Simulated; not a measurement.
Program: an electronic-structure code.

Input file:

```yaml
crystal:
  periodic: [false, false, false]
  atoms:
    - { symbol: Si, position_ang: [-0.906167, -0.983374, 0.043841] }
    - { symbol: Si, position_ang: [1.052249, -0.029868, 0.929906] }
    - { symbol: F, position_ang: [-1.335431, -0.22275, -1.345257] }
    - { symbol: F, position_ang: [-0.589257, -2.519271, -0.379459] }
    - { symbol: H, position_ang: [-2.113764, -0.987556, 0.915587] }
    - { symbol: H, position_ang: [-0.591174, 1.544682, -1.886475] }
    - { symbol: Br, position_ang: [0.126161, 2.771607, -1.659537] }
    - { symbol: H, position_ang: [1.539017, -0.963759, 1.986818] }
    - { symbol: H, position_ang: [0.742696, 1.29215, 1.536909] }
    - { symbol: H, position_ang: [2.075572, 0.09824, -0.142334] }
magnetization:
  spin_polarized: true
  initial_magnetization: 1
basis:
  gaussian: { orbitals: def2-SVP }
hamiltonian:
  xc: b3lyp
  dispersion: d4
neb:
  order_check: false
  images: 5
  f_tol: 0.05
  max_iterations: 8
  spring: 0.5
  final_atoms:
    - { symbol: Si, position_ang: [-1.91157484, -0.43457269, -0.57734534] }
    - { symbol: Si, position_ang: [1.87611573, 0.31924176, 0.62962615] }
    - { symbol: F, position_ang: [-0.855316, -1.32993109, -1.39535078] }
    - { symbol: F, position_ang: [-1.26054991, -0.13832522, 0.86835419] }
    - { symbol: H, position_ang: [-3.16886219, -1.17786485, -0.40074767] }
    - { symbol: H, position_ang: [1.15965325, 1.00254105, -0.48423246] }
    - { symbol: Br, position_ang: [-2.2154614, 1.47256333, -1.62870145] }
    - { symbol: H, position_ang: [1.57316821, -1.13813611, 0.60455123] }
    - { symbol: H, position_ang: [1.45804671, 0.90674898, 1.93247269] }
    - { symbol: H, position_ang: [3.34468245, 0.51783584, 0.45137243] }
  initial_path:
    images:
      - { positions_ang: [[-0.906167, -0.983374, 0.043841], [1.052249, -0.029868, 0.929906], [-1.335431, -0.22275, -1.345257], [-0.589257, -2.519271, -0.379459], [-2.113764, -0.987556, 0.915587], [-0.591174, 1.544682, -1.886475], [0.126161, 2.771607, -1.659537], [1.539017, -0.963759, 1.986818], [0.742696, 1.29215, 1.536909], [2.075572, 0.09824, -0.142334]] }
      - { positions_ang: [[-0.96092624, -0.76484216, -0.08487895], [1.1244708, 0.01465503, 0.85762137], [-1.063538, -0.55903057, -1.40689551], [-0.72658863, -2.15667749, 0.03047844], [-2.23853427, -0.69217039, 0.49472709], [-0.42970317, 1.31260036, -1.36355254], [-0.21534172, 2.49693148, -1.7031828], [1.57670965, -1.07445806, 1.5340607], [0.79328796, 1.03804586, 1.709314], [2.14006563, 0.38504694, -0.0676928]] }
      - { positions_ang: [[-1.01568548, -0.54631031, -0.21359889], [1.19669259, 0.05917806, 0.78533673], [-0.791645, -0.89531114, -1.46853402], [-0.86392026, -1.79408398, 0.44041588], [-2.36330454, -0.39678477, 0.07386719], [-0.26823234, 1.08051871, -0.84063008], [-0.55684445, 2.22225595, -1.7468286], [1.6144023, -1.18515712, 1.0813034], [0.84387991, 0.78394172, 1.881719], [2.20455926, 0.67185388, 0.00694839]] }
      - { positions_ang: [[-1.07044472, -0.32777847, -0.34231884], [1.26891439, 0.10370109, 0.7130521], [-0.519752, -1.2315917, -1.53017253], [-1.00125189, -1.43149048, 0.85035332], [-2.4880748, -0.10139916, -0.34699272], [-0.10676151, 0.84843707, -0.31770762], [-0.89834717, 1.94758043, -1.7904744], [1.65209494, -1.29585618, 0.6285461], [0.89447187, 0.52983758, 2.054124], [2.26905289, 0.95866082, 0.08158959]] }
      - { positions_ang: [[-1.35082143, -0.36337654, -0.42066101], [1.47131484, 0.17554798, 0.68524345], [-0.63160667, -1.2643715, -1.48523195], [-1.08768456, -1.00043539, 0.85635361], [-2.71500393, -0.46022106, -0.36491104], [0.31537675, 0.89980506, -0.3732159], [-1.33738525, 1.78924139, -1.73655008], [1.62578603, -1.24328282, 0.62054781], [1.08233015, 0.65547471, 2.01357356], [2.62759608, 0.81171916, 0.20485054]] }
      - { positions_ang: [[-1.63119813, -0.39897461, -0.49900317], [1.67371528, 0.24739487, 0.6574348], [-0.74346134, -1.2971513, -1.44029136], [-1.17411724, -0.5693803, 0.8623539], [-2.94193306, -0.81904296, -0.38282935], [0.737515, 0.95117306, -0.42872418], [-1.77642333, 1.63090236, -1.68262576], [1.59947712, -1.19070946, 0.61254952], [1.27018843, 0.78111184, 1.97302313], [2.98613926, 0.6647775, 0.32811148]] }
      - { positions_ang: [[-1.91157484, -0.43457269, -0.57734534], [1.87611573, 0.31924176, 0.62962615], [-0.855316, -1.32993109, -1.39535078], [-1.26054991, -0.13832522, 0.86835419], [-3.16886219, -1.17786485, -0.40074767], [1.15965325, 1.00254105, -0.48423246], [-2.2154614, 1.47256333, -1.62870145], [1.57316821, -1.13813611, 0.60455123], [1.45804671, 0.90674898, 1.93247269], [3.34468245, 0.51783584, 0.45137243]] }
```

Run as:

```bash
$ dft run input.yaml --threads 4 --pin off --max-ram 5120MiB --backend cpu --events-out ev --progress --plain --runs-dir out
```

Question: What happens when this is run?

Answer: The input was rejected before any iteration.

```
Error: a molecule whose nuclei and cores have a total charge of 86 cannot have a net charge of 0 together with 1 unpaired electrons
```

Time and hardware: the B3LYP-D4/def2-SVP path search behind this (10 atoms in its input) lasted 0.04 s of wall time on 4 threads of Arm Neoverse N1. The host was shared, and the program was a development build.
